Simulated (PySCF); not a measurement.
A series of related compounds: `InChI=1S/C5H5OP/c1-2-5-3-6-4-7-5/h2-4H,1H2`; SMILES C=Cc1pcoc1C=O, C6H5O2P; SMILES C=Cc1pc(F)oc1C1CC1, C8H8FOP; `C=Cc1ocpc1C=C`, C7H7OP; `c1(C)c(C=C)pco1`, C6H7OP; `C=Cc1pcoc1C(C)C`, C8H11OP; SMILES P1=COC(OC)=C1C=C, C6H7O2P; `C(=C)c1pcoc1C1CC1`, C8H9OP; SMILES O=C(c1c(C=C)pco1)C, C7H7O2P; `C=Cc1pcoc1SC`, C6H7OPS; `C=Cc1pcoc1N(C)C`, C7H10NOP.

PySCF calculation with structure optimised with GFN2-xTB and GIAO PBE0/pcSseg-1 shieldings; rapidly exchanging positions averaged, non-relativistic Hamiltonian, a single conformation, isolated molecule.

Shifts are taken against calculated references (same method and geometry level): ³¹P vs H3PO4.

Problem. How does the ³¹P shift change along the series?

Solution. 
```tsv
compound	change	δ (ppm)	HOMO–LUMO gap (eV)
C=Cc1cocp1	cPr replaced by H	123.8	5.69
C=Cc1pcoc1C=O	cPr replaced by CHO	140.3	4.85
C=Cc1pc(F)oc1C1CC1	H replaced by F	15.8	5.32
C=Cc1ocpc1C=C	cPr replaced by vinyl	131.8	4.91
C=Cc1pcoc1C	cPr replaced by CH3	131.9	5.48
C=Cc1pcoc1C(C)C	cPr replaced by iPr	130.5	5.50
C=Cc1pcoc1OC	cPr replaced by OCH3	141.3	5.03
C=Cc1pcoc1C1CC1	base	132.4	5.31
C=Cc1pcoc1C(C)=O	cPr replaced by COCH3	138.1	4.97
C=Cc1pcoc1SC	cPr replaced by SCH3	136.1	4.90
C=Cc1pcoc1N(C)C	cPr replaced by NMe2	142.0	4.90
```

Run times: 11 timed runs behind this (PBE0/pcSseg-1 NMR shielding; inputs of 12 to 21 atoms) took 16 s to 2.2 min of wall time each (median 52 s), on one thread of AMD EPYC 9R45 or Arm Neoverse V1 (where recorded). Some hosts were shared with other jobs.
